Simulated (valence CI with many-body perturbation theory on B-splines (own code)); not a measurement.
# E1 transitions of Sg XXIV

Method: valence CI with perturbative core correlation (CI+MBPT): five valence electrons over a frozen Dirac-Fock core [Xe] 4f14 5d10, radial functions for each j: 7 s, 7 p, 7 d, 7 f, 4 g, 2 h, with the one-electron correlation potential Σ1 (screened to all orders), the two-electron term Σ2, the three-electron term Σ3, Breit, model QED; selected single and double excitations, second order for the rest, scaled by the run's own slope (own B-spline code, finite nucleus).

No measured spectrum was set against this ion. As an estimate, terms of the open shell hold to a few per cent of their energy, and close levels can change places; configurations with another count of f electrons can be misplaced by thousands of cm⁻¹. Among the levels kept, up to 1000 cm⁻¹ of a level comes from second order outside the variational space, and about a tenth of that is noise between levels of different J, which matters for small intervals. The start configuration was taken from a lighter ion of the sequence.

Lines 201 to 250 of 524 in falling wavelength, among levels below 261080 cm⁻¹, chosen from the strongest by gf and those to the six lowest levels. Wavelengths and rates use the calculated energies, so an error of 2000 cm⁻¹ moves a line at 84.88 nm by 1.7 % and its rate by three times that or more. Electric multipoles are in the length gauge, E1 and E2 with the static RPA response of the core. Weak lines are less certain than strong ones. Lines between different terms over intervals too small for the method are left out, as are lines whose strength nearly cancels. Where a level lies close to another of its J and parity, the split of strength between their lines is uncertain. The highest levels of a list are the least certain.

Levels are named by their leading jj configuration (3d3/2^4 stands for four electrons in 3d with j = 3/2), which in mixed levels can hold well under half, so a name can repeat and another be missing. Letters in brackets count levels of one name in rising energy.

```
λ vac (nm)                            Upper                            Lower   A (s⁻¹)  S (a.u.) with core polarisation  S without
     84.88     (5f5/2^3 5f7/2 6s) J=9/2 [f]  (5f5/2^2 5f7/2 6s^2) J=11/2 [b]  2.39e+05                         7.20e-04   1.04e-03
     84.83     (5f5/2 5f7/2^3 6s) J=7/2 [a]   (5f5/2 5f7/2^2 6s^2) J=5/2 [a]  2.94e+05                         7.08e-04   1.05e-03
     84.71     (5f5/2^3 5f7/2 6s) J=5/2 [c]             (5f5/2^3 6s^2) J=5/2  4.30e+05                         7.74e-04   1.13e-03
     84.67   (5f5/2^2 5f7/2^2 6s) J=5/2 [a]   (5f5/2^2 5f7/2 6s^2) J=5/2 [a]  3.14e+05                         5.64e-04   8.26e-04
     84.58           (5f5/2^4 5f7/2) J=15/2    (5f5/2^3 5f7/2 6s) J=15/2 [a]  8.35e+04                         3.99e-04   5.78e-04
     84.22     (5f5/2 5f7/2^3 6s) J=5/2 [a]   (5f5/2 5f7/2^2 6s^2) J=5/2 [a]  2.70e+05                         4.77e-04   7.00e-04
     84.18    (5f5/2 5f7/2^3 6s) J=17/2 [b]      (5f5/2 5f7/2^2 6s^2) J=17/2  1.80e+05                         9.51e-04   1.38e-03
     83.63   (5f5/2^2 5f7/2^2 6s) J=9/2 [h]   (5f5/2 5f7/2^2 6s^2) J=7/2 [a]  1.05e+05                         3.04e-04   4.41e-04
     83.42     (5f5/2 5f7/2^3 6s) J=9/2 [f]   (5f5/2 5f7/2^2 6s^2) J=7/2 [b]  1.82e+05                         5.22e-04   7.59e-04
     83.31   (5f5/2^2 5f7/2^2 6s) J=9/2 [j]   (5f5/2^2 5f7/2 6s^2) J=7/2 [c]  4.34e+05                         1.24e-03   1.81e-03
     82.91     (5f5/2 5f7/2^3 6s) J=5/2 [b]   (5f5/2 5f7/2^2 6s^2) J=3/2 [b]  3.28e+05                         5.54e-04   8.04e-04
     82.75   (5f5/2^2 5f7/2^2 6s) J=9/2 [i]  (5f5/2 5f7/2^2 6s^2) J=11/2 [a]  1.22e+05                         3.42e-04   5.00e-04
     82.59  (5f5/2^2 5f7/2^2 6s) J=15/2 [e]      (5f5/2 5f7/2^2 6s^2) J=15/2  3.07e+05                         1.37e-03   2.00e-03
     82.32            (5f5/2^4 5f7/2) J=9/2     (5f5/2^3 5f7/2 6s) J=7/2 [a]  1.50e+05                         4.12e-04   5.91e-04
     82.24     (5f5/2 5f7/2^3 6s) J=7/2 [b]   (5f5/2^2 5f7/2 6s^2) J=7/2 [c]  2.03e+05                         4.45e-04   6.56e-04
     82.14  (5f5/2^2 5f7/2^2 6s) J=17/2 [d]      (5f5/2 5f7/2^2 6s^2) J=15/2  7.47e+05                         3.68e-03   5.37e-03
     82.14  (5f5/2^2 5f7/2^2 6s) J=13/2 [h]  (5f5/2 5f7/2^2 6s^2) J=11/2 [b]  1.21e+05                         4.62e-04   6.80e-04
     82.09  (5f5/2^2 5f7/2^2 6s) J=11/2 [i]   (5f5/2 5f7/2^2 6s^2) J=9/2 [a]  1.04e+05                         3.42e-04   4.95e-04
     82.06   (5f5/2^2 5f7/2^2 6s) J=9/2 [k]  (5f5/2 5f7/2^2 6s^2) J=11/2 [b]  9.91e+04                         2.70e-04   4.00e-04
     82.05    (5f5/2 5f7/2^3 6s) J=17/2 [c]            (5f7/2^3 6s^2) J=15/2  5.92e+05                         2.90e-03   4.25e-03
     81.85   (5f5/2^2 5f7/2^2 6s) J=7/2 [b]   (5f5/2^2 5f7/2 6s^2) J=7/2 [b]  1.80e+05                         3.89e-04   5.68e-04
     81.73    (5f5/2^3 5f7/2 6s) J=13/2 [c]      (5f5/2^2 5f7/2 6s^2) J=13/2  3.65e+04                         1.38e-04   2.00e-04
     81.61    (5f5/2 5f7/2^3 6s) J=11/2 [e]   (5f5/2 5f7/2^2 6s^2) J=9/2 [c]  1.35e+05                         4.34e-04   6.30e-04
     81.58     (5f5/2^3 5f7/2 6s) J=7/2 [d]   (5f5/2^2 5f7/2 6s^2) J=9/2 [a]  7.90e+04                         1.69e-04   2.51e-04
     81.49     (5f5/2^3 5f7/2 6s) J=9/2 [e]   (5f5/2^2 5f7/2 6s^2) J=9/2 [a]  2.34e+05                         6.25e-04   9.10e-04
     81.43   (5f5/2^2 5f7/2^2 6s) J=5/2 [d]   (5f5/2^2 5f7/2 6s^2) J=7/2 [b]  4.45e+05                         7.12e-04   1.02e-03
     81.03    (5f5/2 5f7/2^3 6s) J=15/2 [c]  (5f5/2 5f7/2^2 6s^2) J=13/2 [b]  2.82e+05                         1.18e-03   1.75e-03
     80.83  (5f5/2^2 5f7/2^2 6s) J=17/2 [b]      (5f5/2^2 5f7/2 6s^2) J=15/2  2.39e+05                         1.12e-03   1.64e-03
     80.69   (5f5/2^2 5f7/2^2 6s) J=7/2 [j]   (5f5/2 5f7/2^2 6s^2) J=5/2 [b]  3.04e+05                         6.31e-04   9.09e-04
     80.61   (5f5/2^2 5f7/2^2 6s) J=1/2 [d]   (5f5/2 5f7/2^2 6s^2) J=3/2 [b]  6.50e+05                         3.36e-04   4.91e-04
     80.57   (5f5/2^2 5f7/2^2 6s) J=5/2 [b]   (5f5/2^2 5f7/2 6s^2) J=3/2 [a]  2.09e+05                         3.24e-04   4.72e-04
     80.53  (5f5/2^2 5f7/2^2 6s) J=11/2 [b]   (5f5/2^2 5f7/2 6s^2) J=9/2 [a]  5.44e+04                         1.68e-04   2.46e-04
     80.32     (5f5/2^3 5f7/2 6s) J=9/2 [d]  (5f5/2^2 5f7/2 6s^2) J=11/2 [a]  3.66e+04                         9.36e-05   1.39e-04
     80.27     (5f5/2^3 5f7/2 6s) J=9/2 [a]             (5f5/2^3 6s^2) J=9/2  6.91e+04                         1.76e-04   2.59e-04
     80.24     (5f5/2 5f7/2^3 6s) J=9/2 [b]  (5f5/2 5f7/2^2 6s^2) J=11/2 [b]  1.26e+05                         3.20e-04   4.72e-04
     79.63   (5f5/2^2 5f7/2^2 6s) J=7/2 [d]   (5f5/2^2 5f7/2 6s^2) J=5/2 [b]  2.29e+05                         4.56e-04   6.71e-04
     79.38     (5f5/2 5f7/2^3 6s) J=5/2 [a]   (5f5/2 5f7/2^2 6s^2) J=3/2 [a]  3.05e+05                         4.52e-04   6.68e-04
     79.28  (5f5/2^2 5f7/2^2 6s) J=11/2 [e]  (5f5/2^2 5f7/2 6s^2) J=11/2 [b]  2.30e+05                         6.79e-04   9.74e-04
     79.26   (5f5/2^2 5f7/2^2 6s) J=9/2 [k]   (5f5/2^2 5f7/2 6s^2) J=7/2 [c]  3.57e+05                         8.77e-04   1.29e-03
     79.04   (5f5/2^2 5f7/2^2 6s) J=5/2 [i]   (5f5/2 5f7/2^2 6s^2) J=7/2 [a]  2.41e+05                         3.52e-04   5.12e-04
     78.92    (5f5/2 5f7/2^3 6s) J=15/2 [a]  (5f5/2 5f7/2^2 6s^2) J=13/2 [a]  1.08e+05                         4.20e-04   6.23e-04
     78.87  (5f5/2^2 5f7/2^2 6s) J=11/2 [f]   (5f5/2^2 5f7/2 6s^2) J=9/2 [b]  9.38e+04                         2.72e-04   3.96e-04
     78.70           (5f5/2^4 5f7/2) J=11/2    (5f5/2^3 5f7/2 6s) J=13/2 [a]  2.10e+05                         6.06e-04   8.70e-04
     78.35  (5f5/2^2 5f7/2^2 6s) J=13/2 [i]  (5f5/2 5f7/2^2 6s^2) J=13/2 [b]  9.36e+04                         3.11e-04   4.58e-04
     78.07     (5f5/2 5f7/2^3 6s) J=9/2 [b]   (5f5/2 5f7/2^2 6s^2) J=9/2 [b]  1.95e+05                         4.59e-04   6.62e-04
     77.79  (5f5/2^2 5f7/2^2 6s) J=13/2 [e]  (5f5/2^2 5f7/2 6s^2) J=11/2 [b]  1.58e+05                         5.15e-04   7.55e-04
     77.68     (5f5/2 5f7/2^3 6s) J=7/2 [a]   (5f5/2 5f7/2^2 6s^2) J=7/2 [a]  1.32e+05                         2.43e-04   3.57e-04
     77.51     (5f5/2^3 5f7/2 6s) J=5/2 [e]   (5f5/2^2 5f7/2 6s^2) J=7/2 [b]  2.78e+05                         3.83e-04   5.65e-04
     77.51   (5f5/2^2 5f7/2^2 6s) J=5/2 [k]   (5f5/2 5f7/2^2 6s^2) J=5/2 [a]  2.13e+05                         2.93e-04   4.31e-04
     77.29  (5f5/2^2 5f7/2^2 6s) J=11/2 [g]   (5f5/2^2 5f7/2 6s^2) J=9/2 [b]  8.13e+05                         2.22e-03   3.24e-03
```

Cost: the calculation behind this took 32 min (wall time) on one thread of Intel Xeon at 2.3 GHz. The host was shared with other jobs, which can slow a run.
